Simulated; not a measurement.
Task: Spin polarisation of the 3d9 shell in Cu2+. Start: [Ar] 3d(up 4.5, down 4.5); electrons of 3d are moved from spin down to spin up, other shells keep equal spins. Calculated with a radial shooting solver on a logarithmic mesh with Libxc functionals: scalar-relativistic Kohn-Sham, PBEsol, spin-polarised, spherical densities, finite nucleus; Fermi nuclear charge, rms radius of each element as measured or else 0.836 A^(1/3) + 0.57 fm. Estimate the energy gained and the exchange splitting at a moment of 1 Bohr magnetons.

Result: At moment 1 the spin-polarisation energy is -0.261 eV and the 3d exchange splitting 1.045 eV, that is 1.045 eV per Bohr magneton; E = -I m^2/4 would give I = 1.044 eV.

Of two timed runs behind this, the shorter needed 0.18 s of wall time and the longer 0.2 s, on one thread (processor not recorded).
